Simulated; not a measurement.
Program: an electronic-structure code.

The input (input.yaml):

```yaml
crystal:
  periodic: [false, false, false]
  atoms:
    - { symbol: Sn, position_ang: [-0.061742, 0.572156, -0.160839] }
    - { symbol: O, position_ang: [-0.172317, -0.078301, 1.759679] }
    - { symbol: H, position_ang: [-0.996513, 0.169595, 2.201168] }
    - { symbol: H, position_ang: [1.603859, 0.517853, -0.521242] }
    - { symbol: H, position_ang: [-0.672183, 2.185331, -0.115319] }
    - { symbol: H, position_ang: [-1.055126, -0.419388, -1.145969] }
    - { symbol: O, position_ang: [0.701732, -2.435039, 0.899285] }
    - { symbol: Al, position_ang: [0.799583, -4.110731, 1.164115] }
    - { symbol: H, position_ang: [1.479467, -4.959166, 0.016807] }
    - { symbol: H, position_ang: [0.215371, -4.770167, 2.485552] }
    - { symbol: H, position_ang: [0.36007, -1.721041, 1.479463] }
magnetization:
  spin_polarized: true
  initial_magnetization: 1
basis:
  gaussian: { orbitals: def2-SVP }
hamiltonian:
  xc: b3lyp
neb:
  order_check: false
  images: 5
  f_tol: 0.05
  max_iterations: 8
  final_atoms:
    - { symbol: Sn, position_ang: [0.15675615, -0.34798208, -0.43405132] }
    - { symbol: O, position_ang: [0.25030936, 0.17576894, 2.52547366] }
    - { symbol: H, position_ang: [-0.65386844, 0.26571469, 2.85517555] }
    - { symbol: H, position_ang: [1.56707647, 0.59366482, -0.21992902] }
    - { symbol: H, position_ang: [-1.33468229, 0.4425904, -0.14197721] }
    - { symbol: H, position_ang: [0.13375957, -1.07733537, -2.00258531] }
    - { symbol: O, position_ang: [0.2504176, -1.93577345, 0.81557522] }
    - { symbol: Al, position_ang: [0.44994423, -3.63357098, 0.79257801] }
    - { symbol: H, position_ang: [0.72652965, -4.38389494, -0.57704015] }
    - { symbol: H, position_ang: [0.34698739, -4.38179232, 2.18380431] }
    - { symbol: H, position_ang: [0.30897132, -0.76628771, 2.26567627] }
  initial_path:
    images:
      - { positions_ang: [[-0.061742, 0.572156, -0.160839], [-0.172317, -0.078301, 1.759679], [-0.996513, 0.169595, 2.201168], [1.603859, 0.517853, -0.521242], [-0.672183, 2.185331, -0.115319], [-1.055126, -0.419388, -1.145969], [0.701732, -2.435039, 0.899285], [0.799583, -4.110731, 1.164115], [1.479467, -4.959166, 0.016807], [0.215371, -4.770167, 2.485552], [0.36007, -1.721041, 1.479463]] }
      - { positions_ang: [[-0.03825267, 0.38196334, -0.10702081], [-0.14616763, -0.05721849, 1.94254474], [-1.00179342, 0.00821393, 2.33502037], [1.62703469, 0.35660338, -0.51587108], [-0.71781243, 1.92726701, -0.2787363], [-0.95646386, -0.75557978, -0.97191689], [0.86343035, -2.21471068, 0.85069577], [0.73693364, -3.89332472, 1.02458843], [1.40951518, -4.80707654, -0.0582377], [-0.03994964, -4.47694701, 2.2211565], [0.46572681, -1.51808844, 1.62047696]] }
      - { positions_ang: [[-0.01476335, 0.19177069, -0.05320261], [-0.12001827, -0.03613598, 2.12541049], [-1.00707385, -0.15316715, 2.46887273], [1.65021038, 0.19535377, -0.51050017], [-0.76344186, 1.66920302, -0.4421536], [-0.85780173, -1.09177155, -0.79786478], [1.02512869, -1.99438236, 0.80210654], [0.67428428, -3.67591845, 0.88506185], [1.33956337, -4.65498709, -0.1332824], [-0.29527029, -4.18372702, 1.95676101], [0.57138362, -1.31513589, 1.76149093]] }
      - { positions_ang: [[0.00872598, 0.00157803, 0.00061558], [-0.0938689, -0.01505347, 2.30827623], [-1.01235427, -0.31454822, 2.6027251], [1.67338607, 0.03410415, -0.50512925], [-0.80907129, 1.41113903, -0.6055709], [-0.75913959, -1.42796333, -0.62381266], [1.18682704, -1.77405404, 0.75351732], [0.61163492, -3.45851217, 0.74553528], [1.26961155, -4.50289763, -0.20832709], [-0.55059093, -3.89050702, 1.69236551], [0.67704043, -1.11218333, 1.90250489]] }
      - { positions_ang: [[0.05806937, -0.11494201, -0.14427339], [0.02085719, 0.048554, 2.38067538], [-0.892859, -0.12112725, 2.68687525], [1.63794953, 0.22062437, -0.41006251], [-0.98427496, 1.08828949, -0.45103967], [-0.46150654, -1.31108734, -1.08340355], [0.87469056, -1.82796051, 0.77420329], [0.55773802, -3.51686511, 0.76121619], [1.08858425, -4.46323006, -0.33123145], [-0.25139816, -4.05426879, 1.85617844], [0.55435073, -0.99688479, 2.02356202]] }
      - { positions_ang: [[0.10741276, -0.23146205, -0.28916235], [0.13558328, 0.11216147, 2.45307452], [-0.77336372, 0.07229372, 2.7710254], [1.602513, 0.4071446, -0.31499577], [-1.15947863, 0.76543995, -0.29650844], [-0.16387348, -1.19421135, -1.54299443], [0.56255408, -1.88186698, 0.79488925], [0.50384112, -3.57521804, 0.7768971], [0.90755695, -4.4235625, -0.4541358], [0.04779462, -4.21803055, 2.01999138], [0.43166102, -0.88158625, 2.14461914]] }
      - { positions_ang: [[0.15675615, -0.34798208, -0.43405132], [0.25030936, 0.17576894, 2.52547366], [-0.65386844, 0.26571469, 2.85517555], [1.56707647, 0.59366482, -0.21992902], [-1.33468229, 0.4425904, -0.14197721], [0.13375957, -1.07733537, -2.00258531], [0.2504176, -1.93577345, 0.81557522], [0.44994423, -3.63357098, 0.79257801], [0.72652965, -4.38389494, -0.57704015], [0.34698739, -4.38179232, 2.18380431], [0.30897132, -0.76628771, 2.26567627]] }
```

Launched with:

```bash
$ dft run input.yaml --threads 2 --pin off --max-ram 3072MiB --backend cpu --events-out ev --progress --plain --runs-dir out
```

Q: Does this input run?

A: The program refused the input.

```
Error: a molecule whose nuclei and cores have a total charge of 58 cannot have a net charge of 0 together with 1 unpaired electrons
```

Run time: the B3LYP/def2-SVP path search behind this (11 atoms in its input) lasted 0.04 s of wall time on 2 threads of Arm Neoverse V1. The host was shared with other jobs. The program was a development build.
